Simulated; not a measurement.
Species: Cd3+. Configuration: [Kr] 4d9. All-electron calculation, scalar-relativistic Kohn-Sham, MS2 meta-GGA, spin-polarised, spherical densities, finite nucleus; open shells are filled with parallel spins first (spin-orbit coupling, left out, can overturn this in heavy ions); meta-GGA in the generalised Kohn-Sham scheme; Fermi nuclear charge, rms radius 4.6087 fm. Program: a radial shooting solver on a logarithmic mesh with Libxc functionals.

Unscreened Slater integrals over Kohn-Sham orbitals (eV). They are taken over the spin-up orbitals. Empty in this configuration: 5s.

F0(4d,4d): 20.657
F2(4d,4d): 10.381
F4(4d,4d): 6.8209
F0(4d,4p): 22.779
F2(4d,4p): 11.397
G1(4d,4p): 14.400
G3(4d,4p): 8.8456
F0(4d,4s): 23.473
G2(4d,4s): 10.724
F0(4d,5s): 12.895
G2(4d,5s): 2.0068
F0(4p,4p): 25.686
F2(4p,4p): 13.532
F0(4p,4s): 26.691
G1(4p,4s): 18.189
F0(4p,5s): 13.290
G1(4p,5s): 0.92517
F0(4s,4s): 27.842
F0(4s,5s): 13.407
G0(4s,5s): 0.61552
F0(5s,5s): 10.701

Derived for the open shells (J is the average intra-shell exchange parameter used in DFT+U). 4d: Racah B = F2/49 - 5 F4/441 = 0.1345 eV, C = 35 F4/441 = 0.5413 eV, C/B = 4.02, F4/F2 = 0.657, J = (F2 + F4)/14 = 1.229 eV.

Timing: the run behind this took 0.14 s on one thread (processor not recorded).
